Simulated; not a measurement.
`[SiH3][Al]1[CH2][O]1` + `[F][Al]([F])[F]` → `[F][Al]1[CH2][O]1` + `[F][Al]([F])[SiH3]`  (redistribution)

Computed with an electronic-structure code on PBE0-D4/def2-TZVP structures; ΔE is electronic, products minus reactants. CBS: MP2 limit from def2 TZ/QZ plus the TZ coupled-cluster correction, frozen cores. This one scheme is used for every species. DFT in def2-TZVPP.

`[SiH3][Al]1[CH2][O]1`:

Cartesian coordinates in Å:
```
Si -0.624 1.890 -0.607
Al 0.095 -0.326 0.101
C 0.475 -2.112 0.589
O 1.483 -1.055 0.794
H -0.926 1.866 -2.063
H -1.863 2.262 0.127
H 0.426 2.907 -0.341
H 0.797 -2.872 -0.124
H 0.137 -2.561 1.524
```

`[F][Al]([F])[F]`:

```xyz
4

F    -0.341    0.821    1.365
Al    0.000    0.000    0.000
F    -1.197   -0.722   -0.836
F     1.538   -0.099   -0.528
```

`[F][Al]1[CH2][O]1`:

Z-matrix (Å, degrees):
```
C
Al 1 1.867
O 1 1.507 2 58.9
H 1 1.090 2 123.7 3 -97.6
H 1 1.090 2 123.7 3 97.6
F 2 1.634 1 168.9 3 -180.0
```

`[F][Al]([F])[SiH3]`:

```xyz
7

F     0.543   -2.173   -1.399
Al   -0.383   -1.242   -0.409
F    -1.819   -1.874    0.080
Si    0.313    0.972    0.313
H    -0.683    1.981   -0.138
H     1.644    1.321   -0.246
H     0.384    1.014    1.799
```

```
             level  ΔE (kcal/mol)
         CAM-B3LYP            1.6
RPA@PBE/def2-TZVPP            2.8
       HF/def2-SVP            2.1
  CCSD(T)/def2-SVP            2.9
```

(1) What does CCSD(T)/CBS give? (An estimate is asked.)

Largest T1 diagnostic among the species: 0.017.

Results:

(1) Computed: +2.9 kcal/mol. The listed levels differ from it by -1.3, -0.1, -0.8, 0.0 kcal/mol.

Leaving LDA and LC-ωPBE aside and taking each functional with its dispersion term where it has one, the values, not all of them listed here, spread over 1.6 kcal/mol, from CAM-B3LYP-D4 to r2SCAN-D4.

CCSD(T)/CBS has its own doubt, a few kJ/mol and more with outer-core shells, so smaller differences from it don't rank the levels.

Wall times of runs on species here (4 to 9 atoms): CCSD(T)/def2-SVP single point (4 runs), 0.35 to 2.9 s each on 2 to 4 threads; CAM-B3LYP-D4/def2-TZVPP single point (4 runs), 0.4 to 4 s each on 2 to 4 threads; r2SCAN-D4/def2-TZVPP single point (4 runs), 0.55 to 5.5 s each on 2 to 4 threads; PBE0-D4/def2-TZVP vibrational analysis (3 runs), 45 s to 2.3 min each on 2 threads. They ran on various AMD EPYC and Arm Neoverse processors (where recorded). Some hosts were shared, and the program was a development build.
